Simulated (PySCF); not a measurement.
C$_{2}$H$_{2}$N$_{3}$ (SMILES C1=NC=N[N]1), doublet (typed; the unrestricted solution is spin-contaminated), at a GFN2-xTB geometry.

The PySCF input:
```python
from pyscf import gto, scf

mol = gto.Mole()
mol.atom = '''
    C     1.06191601    0.26909274   -0.16182767
    N     0.07385448    1.12622018    0.12001788
    C    -1.02040177    0.36396522    0.22929074
    N    -0.69854780   -0.89508532    0.02134015
    N     0.57734117   -0.95321610   -0.21830804
    H     2.08494429    0.53499496   -0.31693930
    H    -2.00256471    0.72122596    0.45081097
'''
mol.basis = '3-21g'
mol.spin = 1
mol.verbose = 4
mol.build()

mf = scf.UHF(mol)
mf.kernel()
```

### Question
Give the total energy at the level HF/3-21G in PySCF.

### Answer
-238.7400 Eh

### Question
What is the computed Mulliken (on the basis functions themselves) charges in atom order (HF/3-21G)?

### Answer
C1 0.35, N2 -0.64, C3 0.35, N4 -0.35, N5 -0.35, H6 0.32, H7 0.32

### Question
Estimate the <S^2> that HF/3-21G returns for this input.

### Answer
0.864

### Question
Predict the number of basis functions from HF/3-21G.

### Answer
49

### Question
Give the nuclear repulsion energy at the level HF/3-21G.

### Answer
158.2446 Eh

These values belong to the state on which the SCF converged, which isn't shown to be the lowest.
